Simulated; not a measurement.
C4H14Si4, a cluster cut from wurtzite SiC (hydrogen-capped), 22 atoms. Hardware: 4 threads of Arm Neoverse V2 on a shared host.

Correlated methods freeze 24 core orbitals.

Question: How many basis functions does each of these runs have, and roughly what does it cost? BLYP-D4/def2-TZVP, charge 0 singlet, energy, from earlier orbitals; PBE-D4/def2-TZVP, charge 0 singlet, energy and forces, from earlier orbitals; MP2/def2-TZVP, charge 0 singlet, energy, from earlier orbitals; RPA@PBE/def2-TZVP, charge 0 singlet, energy, from earlier orbitals; B3LYP-D4/6-31G, charge 0 singlet, energy; PBE-D4/def2-TZVP, charge 1 doublet at the geometry of the charge 0 singlet, energy, from earlier orbitals; ωB97M-V/def2-TZVP, charge 0 singlet, energy, from earlier orbitals; PBE0-D4/def2-TZVP, charge 0 singlet, energy, from earlier orbitals; PBE0-D4/def2-TZVP, charge 1 doublet at the geometry of the charge 0 singlet, energy; HF/STO-3G, charge 0 singlet, energy; B3LYP-D4/def2-TZVPD, charge 0 singlet, energy, from earlier orbitals; PBE-D4/def2-TZVPD, charge 0 singlet, energy, from earlier orbitals.

Answer: Other jobs shared the machine, so times can vary by a factor of up to 3. A dash marks memory too small to be measured apart from the calling script's.

```csv
run,functions,fitting or Cholesky vectors,wall time,peak host memory (GiB)
"HF/STO-3G, charge 0 singlet, energy",70,887,0.45 s,–
"B3LYP-D4/6-31G, charge 0 singlet, energy",116,1516,2.8 s,–
"BLYP-D4/def2-TZVP, charge 0 singlet, energy, from earlier orbitals",356,2344,6.5 s,0.81
"PBE-D4/def2-TZVP, charge 0 singlet, energy and forces, from earlier orbitals",356,2344,7 s,0.81
"PBE0-D4/def2-TZVP, charge 0 singlet, energy, from earlier orbitals",356,2408,11 s,1.6
"PBE-D4/def2-TZVPD, charge 0 singlet, energy, from earlier orbitals",446,2510,12 s,1.3
"MP2/def2-TZVP, charge 0 singlet, energy, from earlier orbitals",356,2366,12 s,1.7
"RPA@PBE/def2-TZVP, charge 0 singlet, energy, from earlier orbitals",356,2366,18 s,1.6
"B3LYP-D4/def2-TZVPD, charge 0 singlet, energy, from earlier orbitals",446,2566,22 s,2.4
"ωB97M-V/def2-TZVP, charge 0 singlet, energy, from earlier orbitals",356,2344,31 s,2
"PBE-D4/def2-TZVP, charge 1 doublet at the geometry of the charge 0 singlet, energy, from earlier orbitals",356,2344,80 s,2.1
"PBE0-D4/def2-TZVP, charge 1 doublet at the geometry of the charge 0 singlet, energy",356,2366,2.3 min,2.6
```
